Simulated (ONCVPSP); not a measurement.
## PBE ONCV dataset for Te (Z = 52), fully relativistic all-electron reference.

Input for ONCVPSP 4.0.1:

```
# ATOM AND REFERENCE CONFIGURATION
# atsym  z   nc   nv     iexc    psfile
  Te 52.00    9    2        4      upf
#
#   n    l    f
    1    0    2.00
    2    0    2.00
    2    1    6.00
    3    0    2.00
    3    1    6.00
    3    2   10.00
    4    0    2.00
    4    1    6.00
    4    2   10.00
    5    0    2.00
    5    1    4.00
#
# PSEUDOPOTENTIAL AND OPTIMIZATION
# lmax
    2
#
#   l,   rc,      ep,       ncon, nbas, qcut
    0    1.55    0.00    3    6    5.40
    1    2.10    0.00    4    7    3.20
    2    2.00    0.03    3    6    5.60
#
# LOCAL POTENTIAL
# lloc, lpopt,  rc(5),   dvloc0
    4    5    1.55    3.00
#
# VANDERBILT-KLEINMAN-BYLANDER PROJECTORs
# l, nproj, debl
    0    1    1.70
    1    2    0.40
    2    3    1.30
#
# MODEL CORE CHARGE
# icmod, fcfact, rcfact
    3    5.75    1.65
#
# LOG DERIVATIVE ANALYSIS
# epsh1, epsh2, depsh
   -2.00    5.00    0.02
#
# OUTPUT GRID
# rlmax, drl
    6.00    0.01
#
# TEST CONFIGURATIONS
# ncnf
    4
# nvcnf
#   n    l    f
    2
    5    0    2.00
    5    1    3.00
#
    2
    5    0    2.00
    5    1    2.00
#
    2
    5    0    2.00
    5    1    1.00
#
    2
    5    0    1.00
    5    1    4.00
#
```

Command:

```bash
oncvpspr.x < Te.dat > Te.out
```

Resulting log (shortened: citation, most of the input echo, consistency checks and plot data are left out):

```
ONCVPSP  (Optimized Norm-Conservinng Vanderbilt PSeudopotential)
relativistic version 4.0.1

#   n    l    f        energy (Ha)
    1    0    2.00    -1.1615307D+03
    2    0    2.00    -1.7806127D+02
    2    1    6.00    -1.5673603D+02    -1.6682336D+02
    3    0    2.00    -3.5436063D+01
    3    1    6.00    -2.8936953D+01    -3.0817039D+01
    3    2   10.00    -2.0399599D+01    -2.0792710D+01
    4    0    2.00    -6.0354589D+00
    4    1    6.00    -4.0915562D+00    -4.4484053D+00
    4    2   10.00    -1.5074105D+00    -1.5613101D+00
    5    0    2.00    -5.5462653D-01
    5    1    4.00    -2.0975014D-01    -2.3886573D-01

Reference configufation results
  iterations    25
  all-electron total energy (Ha)   -6.79680308D+03

Begin loop to  construct optimized pseudo wave functions
and semi-local pseudopoentials for all angular momenta

Calculating optimized projector #   1

 for l=   0

    Fraction of norm inside rc  0.223628
    Optimizing pswf for qcut=   5.41 a_B^-1,  ecut=  14.65 Ha
    Residual kinetic energy error=  1.36D-04 Ha
 ERROR pspot:  first pseudo wave function has node,          program will stop
 ERROR pspot: try changing psp parameters for this l
```

The run stopped because the optimised pseudo-wave of the first projector has a node, so the radial equation cannot be inverted for a potential.

The run took about 0.19 s on one core of a shared server CPU.
